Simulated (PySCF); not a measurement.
Work out the structure from these simulated measurements.

Formula: C7H8ClN.

- Triplet: lowest triplet excitation (Tamm–Dancoff): 2.83 eV [TDA PBE0/def2-SVPD]
- UV, first state: lowest singlet excitation: 4.74 eV (261 nm, f = 0.396) [TDDFT PBE0/def2-SVPD]
- Rotational structure: rotational constants A, B, C: 2.084, 0.756, 0.594 GHz [GFN2-xTB]
- 1H NMR: chemical shifts (computed TMS as zero) by class: 6.21 (1 H), 6.19 (1 H), 5.21 (1 H), 2.32 (2 H), 1.19 (3 H) ppm [GIAO PBE0/pcSseg-1]
- Polarisability: 108.4 au [PBE0/def2-SVPD]
- NMR, other nuclei: isotropic shieldings of nuclei other than C and H, by class: -68 (1 N), 633 (1 Cl) ppm [GIAO PBE0/pcSseg-1]
- 13C NMR: chemical shifts (computed TMS as zero) by class: 164.0 (1 C), 153.0 (1 C), 134.0 (1 C), 120.0 (1 C), 105.1 (1 C), 28.1 (1 C), 16.6 (1 C) ppm [GIAO PBE0/pcSseg-1]
- Dipole: 5.70 D [PBE0/def2-SVPD]

The electronic properties come from PySCF, for the isolated species, density fitting. Levels stand in brackets. NMR shifts are as computed; neighbouring signals can stand in another order in a measured spectrum. One conformer (not necessarily the lowest) at the GFN2-xTB geometry, without solvent, vibrations or thermal averaging. Each NMR value is the plain mean over a class of atoms that symmetry, rotation or inversion makes alike.

Task: Propose a structure and show how it fits.

Result: Numbering: `[CH3:1][CH2:2]/[CH:3]=[CH:4]\[C:5]([Cl:6])=[CH:7]\[C:8]#[N:9]`. Its formula, C7H8ClN, gives 4 degrees of unsaturation: 0 rings and 4 π bonds in the structure found. 7 carbons fall into 7 classes; from least to most shielded: vinylic C–Cl carbon [C5] (164.0 ppm), alkene CH carbon [C3] (153.0 ppm), alkene CH carbon [C4] (134.0 ppm), nitrile carbon [C8] (120.0 ppm), alkene CH carbon [C7] (105.1 ppm), allylic carbon [C2] (28.1 ppm), methyl carbon [C1] (16.6 ppm). Hydrogen classes from least to most shielded: 1 H on an alkene CH carbon, C4 (6.21 ppm), 1 H on an alkene CH carbon, C3 (6.19 ppm), 1 H on an alkene CH carbon, C7 (5.21 ppm), 2 H on an allylic carbon, C2 (2.32 ppm), 3 H on a methyl carbon, C1 (1.19 ppm). The other shieldings belong to: -68 ppm, nitrile nitrogen [N9]; 633 ppm, vinyl chlorine [Cl6]. S1 is mainly HOMO→LUMO (weight 0.97); the largest Löwdin shares of the orbital it empties are 0.20 on an alkene CH carbon, 0.15 on an alkene CH carbon, 0.13 on the vinylic C–Cl carbon and 0.13 on the nitrile nitrogen, of the orbital it fills 0.21 on the vinylic C–Cl carbon, 0.18 on an alkene CH carbon, 0.16 on an alkene CH carbon and 0.11 on the nitrile nitrogen. The optimised geometry has point group C1 and is an asymmetric top. Structure: `CC/C=C\C(Cl)=C\C#N`. Computed isomers that give other values at the same levels: `NCc1cccc(Cl)c1` (13C chemical shifts (computed TMS as zero) by class: 155.3 (1 C), 146.8 (1 C), 136.2 (1 C), 133.4 (1 C), 132.6 (1 C), 130.1 (1 C), 54.1 (1 C) ppm); `Cc1cc(N)ccc1Cl` (13C chemical shifts (computed TMS as zero) by class: 150.8 (1 C), 143.2 (1 C), 136.0 (1 C), 131.9 (1 C), 118.3 (1 C), 115.1 (1 C), 24.0 (1 C) ppm); `NCc1ccccc1Cl` (13C chemical shifts (computed TMS as zero) by class: 150.2 (1 C), 144.7 (1 C), 136.3 (1 C), 134.1 (1 C), 133.2 (1 C), 132.9 (1 C), 51.7 (1 C) ppm). The assignments are read from this structure; whether some other isomer fits the data as well wasn't checked.

The values belong to the conformer `[CH3:1][CH2:2]/[CH:3]=[CH:4]\[C:5]([Cl:6])=[CH:7]\[C:8]#[N:9]`: C1–C2–C3–C4 144°, C3–C4–C5–Cl6 -146°.

Wall-clock times with 17 atoms in the input: PBE0/pcSseg-1 NMR shielding (4 runs), 26 to 59 s each; TDDFT PBE0/def2-SVPD, 50 s. They ran on one thread of Arm Neoverse N1 or Arm Neoverse V2 (where recorded). This isn't a like-for-like benchmark. Some hosts were shared with other jobs.
